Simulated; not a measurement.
The numbers below are computed, except where a source is named.
Question: These are the eigenvalues of the occupied orbitals of an atom or ion with whole-number occupations (Ry). Code: a radial shooting solver on a logarithmic mesh with Libxc functionals. Model: scalar-relativistic Kohn-Sham, BLYP, spin-unpolarised, spherical densities, finite nucleus; Fermi nuclear charge, rms radius of each element as measured or else 0.836 A^(1/3) + 0.57 fm.

orbital  eigenvalue
1s        -7448.787
2s        -1364.528
2p        -1154.389
3s        -338.1393
3p        -278.8846
3d        -222.8666
4s        -83.33840
4p        -63.93409
4d        -42.86695
4f        -19.99654
5s        -18.32266
5p        -12.58247
5d         -6.25396
6s         -4.00189
6p         -2.69517

Which element is it, and in what charge state? The configuration may be excited.

Answer: Z = 87, francium, charge +3: Fr3+ in [Hg] 6p4. The list shows which subshells hold electrons but not how many an open one holds; the 1s level, -3724.4 hartree, gives Z - s = 86.3 by -(Z - s)^2/2, which with screening and relativity narrows Z to a few neighbours, and the depths of the outer levels then fix element, charge and occupations together.

Time and hardware: the calculation behind this took 0.16 s (wall time) on one thread (processor not recorded).
